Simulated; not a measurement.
Coulomb parameter of the 5f shell of the einsteinium ion Es2+ in the model configuration [Rn] 5f10 7p1, as a second difference U = [E(n + 0.5) + E(n - 0.5) - 2 E(n)] / (0.5)^2 with all orbitals relaxed. "Bare": the charge of the atom changes with n. "Screened": the 7p shell takes up the change at fixed total charge, which measures U(5f,5f) + U(7p,7p) - 2 U(5f,7p). All-electron calculation, scalar-relativistic Kohn-Sham, PBEsol, spin-unpolarised, spherical densities, point nucleus. Program: a radial shooting solver on a logarithmic mesh with Libxc functionals.

case,configuration,E - E(n) (eV)
start,[Rn] 5f10 7p1,0.000
bare +0.5,[Rn] 5f10.5 7p1,-11.598
bare -0.5,[Rn] 5f9.5 7p1,15.259
screened +0.5,[Rn] 5f10.5 7p0.5,-6.580
screened -0.5,[Rn] 5f9.5 7p1.5,8.053

U(bare) = 14.643 eV, U(screened by 7p) = 5.894 eV, against the Slater integral F0(5f,5f) = 22.668 eV with frozen orbitals.

Timing: 5 timed runs behind this needed 0.26 to 0.29 s of wall time each (median 0.27 s), on one thread (processor not recorded).
